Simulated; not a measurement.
Reactions of CH7FGe2, SMILES `[F][GeH2][CH2][GeH3]`.

Calculated with an electronic-structure code (gas phase, PBE0-D4/def2-TZVP geometries, no zero-point term in ΔE). CBS: MP2 limit from def2 TZ/QZ plus the TZ coupled-cluster correction, frozen cores. This one scheme is used for every species. Functionals use def2-TZVPP. Open shells (•) are unrestricted, without spin–orbit coupling. For Ge, Se outer-core shells are correlated without core-valence functions, which leaves a few kJ/mol of doubt a bond. Scalar relativity is left out up to krypton. One conformer a species, not always the lowest.

| reaction | ωB97X-V (kJ/mol) |
| --- | --- |
| `[F][GeH2][CH2][GeH3]` + `O[SiH](F)S` → `O[SiH](F)[S][GeH3]` + `[CH3][GeH2][F]` | -63 |
| `[F][GeH2][CH2][GeH3]` → `[CH3][GeH2][F]` + `[GeH2]` | 161 |
| `[F][GeH2][CH2][GeH3]` + `N[SiH](O)F` → `O[SiH](F)[NH][GeH3]` + `[CH3][GeH2][F]` | -22 |
| `[F][GeH2][CH2][GeH3]` + H₂S → `S[CH2][GeH3]` + `[F][GeH3]` | 57 |
| `[F][GeH2][CH2][GeH3]` + `C[SeH]` → `C[Se][GeH2][F]` + `[CH3][GeH3]` | -66 |
| `[F][GeH2][CH2][GeH3]` + HCl → `[F][GeH2][Cl]` + `[CH3][GeH3]` | -83 |
| `[F][GeH2][CH2][GeH3]` → `[CH2][GeH3]`• + `[F][GeH2]`• | 362 |
| `[F][GeH2][CH2][GeH3]` + HCl → `[F][GeH2][CH2]Cl` + GeH₄ | 66 |
| `[F][GeH2][CH2][GeH3]` + H₂S → `[F][GeH2][SH]` + `[CH3][GeH3]` | -56 |
| `[F][GeH2][CH2][GeH3]` + `CCN[SiH2]Cl` → `CC[N]([GeH3])[SiH2]Cl` + `[CH3][GeH2][F]` | -20 |

**Question.** Give the CCSD(T)/CBS values in the same order. (Best estimate.)

**Answer.** Computed: -59, 161, -17, 63, -64, -73, 374, 76, -50, -19 kJ/mol.

Largest T1 diagnostic: 0.014, for `[F][GeH2]`•.

Wall times of runs on species here (2 to 16 atoms): PBE0-D4/def2-TZVPP single point (22 runs), 0.2 to 6 s each on 2 to 4 threads, plus one NVIDIA H100 GPU for one of the runs; PBE0-D4/def2-TZVP vibrational analysis (20 runs), 1.5 s to 3 min each on 2 to 4 threads, plus one NVIDIA H100 GPU for 2 of the runs. They ran on various AMD EPYC, Arm Neoverse and Intel Xeon processors (where recorded). Some hosts and some GPUs were shared, and the program was a development build.
